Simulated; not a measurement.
The program was given this input:
Input:
```yaml
crystal:
  periodic: [false, false, false]
  atoms:
    - {symbol: C, position_ang: [-0.00000000, -0.00000000, -0.61154905]}
    - {symbol: N, position_ang: [0.00000000, 0.00000000, 0.52418490]}
basis:
  gaussian:
    orbitals: 6-31G
hamiltonian:
  xc: {name: wB97M-V}
magnetization: {spin_polarized: true, initial_magnetization: 1}
```

Problem. Give the number of basis functions at the level WB97M-V/6-31G.

Solution. 18

Problem. What is the computed total energy (WB97M-V/6-31G)?

Solution. -92.6427 Eh
